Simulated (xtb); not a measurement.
xtb was given this input:
```
$ xtb mol.xyz --gfn 2 --uhf 1 --opt --json

# file mol.xyz
3

B      0.01353130     0.13182682     0.02295622
H     -1.08117868    -0.33371107    -0.01339090
H      1.02038844    -0.38501407    -0.01083309
```

### Question
What does this run give for the total energy at the end of the optimisation, dipole moment?

### Answer

```yaml
total_energy_at_the_end_of_the_optimisation: -57.9600 eV
dipole_moment: 0.04 D
```
